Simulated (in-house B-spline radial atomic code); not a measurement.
Response and correlation of Cf94+

Closed shell [He] 2s2. Computed with a B-spline radial code for spherical atoms: Dirac-Hartree-Fock, relativistic RPA (time-dependent Dirac-Hartree-Fock) for the response and second-order many-body perturbation theory for correlation, no-pair Dirac-Coulomb Hamiltonian, finite nucleus.

Command:
```bash
python run_mb.py task.json out
```
Settings (nuclear radius in fm, box in bohr, cutoff in hartree):
```
basis_form          2
Z                   98
core_configuration  [He] 2s2
rms_radius          5.84348
mass_number         251
speed_of_light      137.036
box_radius          1.178
lmax                7
intervals           53
virtual_cutoff      240100.0
```

Run time, properties included: 0.3 s on 1 thread of Intel(R) Xeon(R) 6975P-C, on a shared host.

```csv
"multipole (bohr³, bohr⁵, bohr⁷)",uncoupled,coupled RPA
dipole,3.51e-05,5.731e-05
quadrupole,1.323e-08,?
octupole,5.5855e-11,5.6272e-11
```

**Question.** What is the coupled quadrupole polarisability?

**Answer.** 1.3373e-08 atomic units, +1 % against the uncoupled value.

**Question.** Which subshells carry the dipole polarisability?

**Answer.** 2s1/2 100.0 %, 1s1/2 0.0 %.

**Question.** What does the dipole shielding factor come to?

**Answer.** The dipole shielding factor is 0.039, against the exact N/Z = 4/98 = 0.041 of the non-relativistic theorem.

Dipole polarisability at imaginary frequency:

```csv
u (Eh),α(iu) (bohr³)
0,5.731e-05
46.3,1.279e-05
139,8.048e-06
278,4.718e-06
463,2.662e-06
926,1.103e-06
1850,4.183e-07
4630,1.022e-07
```

**Question.** What dispersion coefficients follow for two such ions (the dispersion part alone)?

**Answer.** C6 = (3/π)∫α(iu)²du = 5.671e-08 hartree·bohr⁶ and C8 = 2.736e-10 hartree·bohr⁸.

Lowest J = 1 odd-parity excitations:

| energy (eV) | oscillator strength | leading channel | weight |
| --- | --- | --- | --- |
| 322.84 | 0.00662 | 2s1/2 → p1/2 | 1.0 |
| 6132.5 | 0.467 | 2s1/2 → p3/2 | 1.0 |
| 22041 | 0.265 | 2s1/2 → p1/2 | 1.0 |
| 23744 | 0.221 | 2s1/2 → p3/2 | 1.0 |
| 29326 | 0.0586 | 2s1/2 → p1/2 | 1.0 |
| 30033 | 0.071 | 2s1/2 → p3/2 | 1.0 |
| 32587 | 0.023 | 2s1/2 → p1/2 | 1.0 |
| 32942 | 0.0319 | 2s1/2 → p3/2 | 1.0 |

Second-order correlation energy by the highest angular momentum of the excited pair (hartree): s -0.03511, p -0.2663, d -0.01114, f -0.002901, g -0.001078, h -0.0004911, i -0.0002345, k -0.000132.

**Question.** What is the second-order correlation energy at the partial-wave limit?

**Answer.** The listed waves sum to -0.31738 hartree; extrapolating the increments as (l + 1/2)⁻⁴ gives -0.31765 hartree, -2.16 eV per electron.
